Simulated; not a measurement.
The cluster K2S⁺. Charge 1, multiplicity 2. Geometry relaxed at PBE-D4/def2-TZVP.

```xyz
3

K     2.578   -0.614   -1.320
K    -2.581    0.611    1.315
S     0.003    0.003    0.005
```

The structure comes from a short search, and lower isomers may exist.

Problem. Estimate the harmonic wavenumbers at UKS PBE-D4/def2-TZVP (unscaled). Is this a minimum?

Solution. 32, 32, 138, 241 cm⁻¹. Yes, no mode is imaginary beyond noise. Zero-point energy 2.7 kJ/mol. Hardware: 4 threads of Arm Neoverse V2 on a shared host. Wall time 65 s.
